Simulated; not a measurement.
Reactions of `BC[SiH3]`.

Program: an electronic-structure code. Geometries: PBE0-D4/def2-TZVP. ΔE: electronic, gas phase. CBS: MP2 limit from def2 TZ/QZ plus the TZ coupled-cluster correction, frozen cores. This one scheme is used for every species. Functionals use def2-TZVPP. Elements past krypton have def2 core potentials. For Ga, Sb outer-core shells are correlated without core-valence functions, which leaves a few kJ/mol of doubt a bond. Scalar relativity is left out up to krypton. One conformer a species, not always the lowest. Close contacts that the SMILES don't draw, and that count in the energies: S···B 2.14 Å in `BCSBO`.

```tsv
reaction	HF/CBS(def2) (kJ/mol)	PBE-D4 (kJ/mol)	MP2/CBS(def2) (kJ/mol)	PBE0-D4 (kJ/mol)	CCSD(T)/CBS(def2) (kJ/mol)
`BC[SiH3]` + `BC(Cl)BO` → `BC[SiH2]BO` + `BCCl`	61	49	63	52	57
`BC[SiH3]` + `Cl[BH][GaH2]` → `BC[SiH2]Cl` + `[BH2][GaH2]`	-13	7	-5	2	-3
`BC[SiH3]` + `C[SiH2][AlH][OH]` → `C[SiH2][AlH][O][SiH3]` + `BC`	-123	-79	-94	-86	-94
`BC[SiH3]` + `BOC[SiH3]` → `BOC([SiH3])[SiH3]` + `BC`	27	23	24	24	23
`BC[SiH3]` → `BC` + `[SiH2]`	226	254	271	262	250
`BC[SiH3]` + `N#CO` → `BCOC#N` + SiH₄	73	94	103	97	96
`BC[SiH3]` + `OB[SiH3]` → `[SiH3]BOC[SiH3]` + BH₃	128	138	144	140	136
`BC[SiH3]` + `OBS` → `BCSBO` + SiH₄	74	27	35	34	40
`BC[SiH3]` + `[CH3][SbH][CH3]` → `[BH2][Sb]([CH3])[CH3]` + `C[SiH3]`	19	14	12	16	13
`BC[SiH3]` + `O[CH2][AlH][Cl]` → `[SiH3]O[CH2][AlH][Cl]` + `BC`	-92	-72	-84	-76	-83
```

Largest T1 diagnostic: 0.015, for `[SiH3]BOC[SiH3]`.

Wall times of runs on species here (3 to 14 atoms): PBE-D4/def2-TZVPP single point (26 runs), 0.3 to 4 s each; PBE0-D4/def2-TZVPP single point (26 runs), 0.25 to 4.7 s each; CCSD(T)/def2-TZVPP single point (26 runs), 0.35 s to 18 min each; PBE0-D4/def2-TZVP vibrational analysis (19 runs), 0.9 s to 3.8 min each. They ran on 2 to 4 threads of various AMD EPYC, Arm Neoverse and Intel Xeon processors (where recorded). Some hosts were shared, and the program was a development build.
